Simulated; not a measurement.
The hassium ion Hs90+, configuration [Ar].

All-electron calculation, scalar-relativistic Kohn-Sham, PBE, spin-polarised, spherical densities, point nucleus. Program: a radial shooting solver on a logarithmic mesh with Libxc functionals.

Energy parts (eV):
total: -854916.51
kinetic: 1193045.34
electron-nucleus: -2106408.16
Hartree: 66716.59
exchange-correlation: -8270.28

Orbitals (lengths in bohr, moments of r in powers of bohr; <r^-3> diverges for s and p1/2; r(90%) holds 90 % of the orbital's charge):
| orbital | occ. | eigenvalue (eV) | <r^-3> | <r^4> | r(90%) |
|---|---|---|---|---|---|
| 1s | 2 | -184039.0 | - | 7.685e-08 | 0.0198 |
| 2s | 2 | -43700.03 | - | 9.319e-06 | 0.0688 |
| 2p | 6 | -35487.07 | 99280 | 0.00001052 | 0.0709 |
| 3s | 2 | -17011.33 | - | 0.0002778 | 0.160 |
| 3p | 6 | -14698.87 | 29400 | 0.0003642 | 0.172 |

The highest occupied level is 3p at -14698.9 eV. The density falls to 0.001 e/bohr^3 at r = 0.39 bohr. For comparison, the ionisation energy in NIST's Atomic Spectra Database is 14200 eV (theoretical). In exact Kohn-Sham theory the highest level is minus the ionisation energy, but local and semilocal functionals leave it too shallow, through self-interaction and a potential that decays too fast; potentials with the right tail come closer.

Beside tabulated values, note that scalar-relativistic runs lack spin-orbit coupling.

Cost: the run behind this took 0.18 s (wall time) on one thread (processor not recorded).
